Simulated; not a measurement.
Reactions of Cl2H4OSi2, SMILES `O[SiH2][SiH](Cl)Cl`.

Computed with an electronic-structure code on PBE0-D4/def2-TZVP structures; ΔE is electronic, products minus reactants. CCSD(T)/CBS is the MP2 limit (def2-TZVPP, def2-QZVPP) plus CCSD(T) − MP2 in def2-TZVPP, frozen cores. This one scheme is used for every species. DFT in def2-TZVPP. Each species was taken in one conformer, which may not be the lowest.

```
                                                                 reaction  B2PLYP (kJ/mol)  PBE-D4 (kJ/mol)  ωB97M-V (kJ/mol)  CCSD(T)/CBS(def2) (kJ/mol)
 `O[SiH2][SiH](Cl)Cl` + `O[SiH](F)F` → `O[SiH2]O[SiH](F)F` + `Cl[SiH2]Cl`             -139             -105              -136                        -135
           `O[SiH2][SiH](Cl)Cl` + `N=CF` → `O[SiH2]/N=C/F` + `Cl[SiH2]Cl`              -77              -51               -74                         -70
    `O[SiH2][SiH](Cl)Cl` + `O[SiH2]F` → `F[SiH2]O[SiH](Cl)Cl` + `O[SiH3]`             -133             -100              -131                        -130
 `O[SiH2][SiH](Cl)Cl` + `F[SiH](F)S` → `O[SiH2]S[SiH](F)F` + `Cl[SiH2]Cl`              -80              -68               -84                         -81
`O[SiH2][SiH](Cl)Cl` + `[NH2][AlH2]` → `[NH2][AlH][SiH2]O` + `Cl[SiH2]Cl`                4                6                 8                           5
          `O[SiH2][SiH](Cl)Cl` + `N=C=O` → `O=C=N[SiH](Cl)Cl` + `O[SiH3]`             -107              -77              -104                        -102
              `O[SiH2][SiH](Cl)Cl` + CH₃NH₂ → `CN[SiH](Cl)Cl` + `O[SiH3]`              -80              -57               -82                         -78
`O[SiH2][SiH](Cl)Cl` + `C=C[SiH2]S` → `C=C[SiH2]S[SiH](Cl)Cl` + `O[SiH3]`              -71              -65               -80                         -78
     `O[SiH2][SiH](Cl)Cl` + `O[SiH2]F` → `O[SiH2]O[SiH2]F` + `Cl[SiH2]Cl`             -139             -104              -136                        -135
```

Largest T1 diagnostic: 0.018, for `N=C=O`.

Wall-clock times of runs on species here (4 to 13 atoms): PBE-D4/def2-TZVPP single point (20 runs), 0.8 to 3.9 s each on 2 to 4 threads, plus one NVIDIA H100 GPU for one of the runs; CCSD(T)/def2-QZVPP single point (3 runs), 28 s to 5.7 min each on 2 threads. They ran on various AMD EPYC, Arm Neoverse and Intel Xeon processors (where recorded). Some hosts and some GPUs were shared with other jobs. The program was a development build.
